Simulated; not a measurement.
The numbers below are computed, except where a source is named.
Mg V, 8 electrons, occupied as [He] 2s2 2p4. Level of theory: non-relativistic Kohn-Sham, exchange-only PBE, spin-polarised, spherical densities, point nucleus; open shells are filled with parallel spins first (a radial shooting solver on a logarithmic mesh with Libxc functionals).

Local quantities along the radius. ELF = 1/(1 + alpha^2) is the electron localisation function; alpha = (tau - tau_W)/tau_unif compares the Pauli kinetic energy density with that of the uniform gas (summed over spins); s = |grad rho|/(2 (3 pi^2)^(1/3) rho^(4/3)) is the reduced gradient.

r (bohr),ELF,alpha,s
0.008437,1.000,0.006610,0.4022
0.01031,1.000,0.007025,0.4081
0.01259,1.000,0.007569,0.4154
0.01537,1.000,0.008292,0.4245
0.01878,1.000,0.009275,0.4359
0.02293,1.000,0.01064,0.4501
0.02801,1.000,0.01260,0.4680
0.03421,1.000,0.01549,0.4907
0.04179,1.000,0.01998,0.5196
0.05104,0.999,0.02728,0.5569
0.06234,0.998,0.03996,0.6051
0.07614,0.996,0.06364,0.6677
0.093,0.988,0.1117,0.7483
0.1136,0.955,0.2177,0.8478
0.1387,0.822,0.4649,0.9540
0.1695,0.494,1.012,1.014
0.207,0.226,1.849,0.9082
0.2528,0.181,2.127,0.6050
0.3088,0.327,1.433,0.3616
0.3771,0.617,0.7882,0.3322
0.4606,0.802,0.4974,0.4281
0.5626,0.865,0.3946,0.5823
0.6872,0.872,0.3831,0.7968
0.8394,0.834,0.4457,1.119
1.025,0.720,0.6238,1.653
1.252,0.467,1.069,2.624
1.529,0.159,2.303,4.602
1.868,0.023,6.506,9.172
2.282,0.002,25.31,21.30

On this mesh the ELF has minima near r = 0.25 bohr, which separate the shells, and maxima near 0.62 (0.87).

Self-consistent cycle (total energy in hartree, residual of the potential): 1: -190.788495, 5e+00; 2: -191.422649, 3e+00; 3: -191.850284, 1e-01; 4: -191.852033, 1e-01; 5: -191.852759, 6e-03; 6: -191.852762, 2e-04; 7: -191.852762, 1e-05; 8: -191.852762, 2e-06; 9: -191.852762, 1e-06; 10: -191.852762, 6e-07; 11: -191.852762, 3e-07; 12: -191.852762, 5e-09; 13: -191.852762, 1e-09.

The run behind this needed 0.09 s (wall time) on one thread (processor not recorded).
